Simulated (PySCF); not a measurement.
## Static response to an electric field

C₆H₁₁OP.
Numbering: `[CH2:1]=[CH:2][CH2:3][P@@:4]([CH3:5])(=[O:6])[CH:7]=[CH2:8]` (hydrogens: H9, H10 on C1; H11 on C2; H12, H13 on C3; H14, H15, H16 on C5; H17 on C7; H18, H19 on C8)

Geometry (GFN2-xTB, Å), atoms numbered from 1 in this order:
```xyz
19
C6H11OP angstrom
C      2.9652    0.3288   -0.6820
C      1.7686    0.0839   -1.1844
C      0.7604   -0.8117   -0.5550
P     -0.7041    0.2361   -0.1213
C     -0.0875    1.3926    1.1614
O     -1.3106    0.9017   -1.2792
C     -1.8203   -0.8856    0.7701
C     -3.0442   -1.0656    0.3066
H      3.6579    0.9990   -1.1610
H      3.3074   -0.1430    0.2256
H      1.4388    0.5681   -2.0942
H      0.3977   -1.5514   -1.2749
H      1.1555   -1.3172    0.3258
H      0.6813    2.0169    0.7092
H     -0.9214    2.0220    1.4667
H      0.3185    0.8686    2.0213
H     -1.4523   -1.3766    1.6593
H     -3.7658   -1.7135    0.7780
H     -3.3549   -0.5440   -0.5851
```

Level: PBE0/def2-SVPD (PySCF), static field, nuclei fixed, core orbitals frozen in the response. The polarisability tensor in these axes (au):

```
x   128.55  12.69  -0.30
y    12.69  85.13  -0.58
z    -0.30  -0.58  85.09
```

Task: What are the eigenvalues, a third of the trace, and Δα (Δα² = ½Σ(αi − αj)² over the three pairs)?

Result: Principal values 81.63, 85.15 and 131.99 au; mean 99.59 au = 14.76 Å³ = 16.42 × 10⁻⁴⁰ C²·m²/J; Δα = 48.69 au (49 % of the mean).

Task: What is the dipole moment, and where does it point?

Result: (1.26, -1.89, 3.09) D, 3.84 D in size, pointing from the negative to the positive side. Measured along this direction, the outermost atoms are O6 at the negative end and H17 at the positive end.

Task: Molar refractivity from α?

Result: Lorentz–Lorenz: R = (4π/3)N_A α = 2.5225 cm³/(mol·Å³) × 14.76 Å³ = 37.2 cm³/mol, in the limit of long wavelengths.

Task: Orientational against electronic polarisability at 350 K (dilute gas, rigid molecules)?

Result: In Gaussian units μ²/3kT = 101.58 Å³ against 14.76 Å³, a ratio of 6.88; the Debye molar polarisation (4π/3)N_A(α + μ²/3kT) is 293.5 cm³/mol, leaving out the vibrational part.

Task: Give the eigenvalues of the traceless quadrupole moment Θ = ½Σq(3rr − r²1), origin at the centre of nuclear charge.

Result: -8.77, 0.27, 8.50 D·Å. The values depend on the origin, since the dipole doesn't vanish. The electronic extent ⟨r²⟩ about the same centre is 1318 bohr², a root-mean-square distance of 2.30 Å for the 70 electrons.

Task: Find the Langevin capture rate constant for H3O+ (19.018 u) meeting this molecule (130.055 u), k = 2.342 × 10⁻⁹ cm³/s × √(α in Å³ / reduced mass in u).

Result: The reduced mass is 16.59 u, so k = 2.21 × 10⁻⁹ cm³/s. The formula leaves out the permanent dipole, which adds to the capture rate.

The structure is a single GFN2-xTB conformer in the gas phase; no vibrational or solvent corrections.

Time and hardware: the TDDFT PBE0/def2-SVPD run behind this (19 atoms in its input) took 83 s of wall time on one thread of Arm Neoverse N1, with a peak memory of 1 GiB. The host was shared with other jobs, which can slow a run.
